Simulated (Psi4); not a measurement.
CH₈Si₂, triplet, geometry from GFN2-xTB of the parent state (a higher spin typed on purpose: for a closed-shell molecule this is an excited state).

Psi4 was given this input:
```
memory 2 GB

molecule mol {
0 3
Si    1.469501    0.675243   -0.004315
C     0.249959   -0.773362   -0.140745
Si   -1.582865   -0.324499    0.068147
H     2.839701    0.182994   -0.185178
H     1.181014    1.668952   -1.040543
H     1.358676    1.297376    1.316715
H     0.513805   -1.524899    0.604684
H     0.384534   -1.254531   -1.110514
H    -1.982528    0.632796   -0.965442
H    -1.804865    0.261220    1.391816
H    -2.402995   -1.534148   -0.060719
}

set {
  basis 6-31g**
  reference uks
}

energy('tpss')
print_variables()
```

### Question
Estimate the nuclear repulsion energy that TPSS/6-31G** in Psi4 1.11 returns for this input.

### Answer
150.4499 Eh

### Question
What is the computed dipole moment (TPSS/6-31G**)?

### Answer
2.13 D

### Question
What is the computed number of basis functions (TPSS/6-31G**)?

### Answer
93

The dipole moment belongs to the triplet state on which the SCF converged, which isn't shown to be the lowest triplet. The nuclear repulsion energy and the number of basis functions don't depend on the electronic state.
